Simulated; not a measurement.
Consider the formal exchange of groups at a Ge–F bond: `[F][GeH2][SH]` + `C[SiH2]C(F)(F)F` → `C[SiH2][GeH2][SH]` + tetrafluoromethane.

Calculated with an electronic-structure code (gas phase, PBE0-D4/def2-TZVP geometries, no zero-point term in ΔE). CCSD(T)/CBS adds triple-zeta CCSD(T) − MP2 to the extrapolated MP2 energy (def2 sets, frozen cores). DFT in def2-TZVPP. B3LYP here is the variant with VWN-RPA as its local correlation; programs differ in this. For Ge outer-core shells are correlated without core-valence functions, which leaves a few kJ/mol of doubt a bond. Scalar relativity is left out up to krypton. Each species was taken in one conformer, which may not be the lowest.

```json
{"level": "PBE-D4", "ΔE (kcal/mol)": "9.8", "difference from CCSD(T)/CBS": "-2.2"}
{"level": "r2SCAN-D4", "ΔE (kcal/mol)": "10.4", "difference from CCSD(T)/CBS": "-1.6"}
{"level": "PBE0-D4", "ΔE (kcal/mol)": "7.7", "difference from CCSD(T)/CBS": "-4.3"}
{"level": "B3LYP-D4", "ΔE (kcal/mol)": "12.8", "difference from CCSD(T)/CBS": "0.8"}
{"level": "ωB97X-V", "ΔE (kcal/mol)": "12.2", "difference from CCSD(T)/CBS": "0.2"}
{"level": "ωB97M-V", "ΔE (kcal/mol)": "12.0", "difference from CCSD(T)/CBS": "0.0"}
{"level": "B2PLYP", "ΔE (kcal/mol)": "13.5", "difference from CCSD(T)/CBS": "1.5"}
{"level": "PBE", "ΔE (kcal/mol)": "10.5", "difference from CCSD(T)/CBS": "-1.5"}
{"level": "r2SCAN", "ΔE (kcal/mol)": "10.6", "difference from CCSD(T)/CBS": "-1.4"}
{"level": "PBE0", "ΔE (kcal/mol)": "8.4", "difference from CCSD(T)/CBS": "-3.6"}
{"level": "B3LYP", "ΔE (kcal/mol)": "13.9", "difference from CCSD(T)/CBS": "1.9"}
{"level": "HF/def2-TZVPP", "ΔE (kcal/mol)": "11.3", "difference from CCSD(T)/CBS": "-0.7"}
{"level": "MP2/def2-TZVPP", "ΔE (kcal/mol)": "11.5", "difference from CCSD(T)/CBS": "-0.5"}
{"level": "SCS-MP2/def2-TZVPP", "ΔE (kcal/mol)": "13.0", "difference from CCSD(T)/CBS": "1.0"}
{"level": "CCSD/def2-TZVPP", "ΔE (kcal/mol)": "10.4", "difference from CCSD(T)/CBS": "-1.6"}
{"level": "CCSD(T)/def2-TZVPP", "ΔE (kcal/mol)": "10.4", "difference from CCSD(T)/CBS": "-1.6"}
{"level": "HF/def2-QZVPP", "ΔE (kcal/mol)": "12.1", "difference from CCSD(T)/CBS": "0.1"}
{"level": "MP2/def2-QZVPP", "ΔE (kcal/mol)": "12.7", "difference from CCSD(T)/CBS": "0.7"}
{"level": "SCS-MP2/def2-QZVPP", "ΔE (kcal/mol)": "14.3", "difference from CCSD(T)/CBS": "2.3"}
{"level": "HF/CBS(def2)", "ΔE (kcal/mol)": "12.2", "difference from CCSD(T)/CBS": "0.2"}
{"level": "MP2/CBS(def2)", "ΔE (kcal/mol)": "13.1", "difference from CCSD(T)/CBS": "1.1"}
{"level": "CCSD/CBS(def2)", "ΔE (kcal/mol)": "12.0", "difference from CCSD(T)/CBS": "0.0"}
{"level": "CCSD(T)/CBS", "ΔE (kcal/mol)": "12.0", "difference from CCSD(T)/CBS": "0"}
```

Largest T1 diagnostic among the species: 0.012.

The D4 term adds −1.1 kcal/mol with B3LYP and −0.7 kcal/mol with PBE0; it sums over pairs of atoms, weighted by their polarisabilities, and B3LYP, whose exchange is more repulsive, gets the larger term. From PBE to PBE0 (25 % exact exchange), in def2-TZVPP and without D4, ΔE moves by −2.1 kcal/mol.

CCSD(T)/CBS has its own doubt, a few kJ/mol and more with outer-core shells, so smaller differences from it don't rank the levels.

Wall-clock times of runs on species here (5 to 12 atoms): PBE-D4/def2-TZVPP single point (4 runs), 1.6 to 3.4 s each; B3LYP-D4/def2-TZVPP single point (4 runs), 2.6 to 8 s each; B97M-V/def2-TZVPP single point (3 runs), 3.4 to 9.5 s each; wB97M-V/def2-TZVPP single point (4 runs), 6.5 to 18 s each; PBE0-D4/def2-TZVP relaxation (4 runs), 15 to 46 s each; CCSD(T)/def2-TZVPP single point (4 runs), 16 s to 5.7 min each. They ran on 2 to 4 threads of Arm Neoverse V1 (where recorded). Some hosts were shared, so the times are rough. The program was a development build.
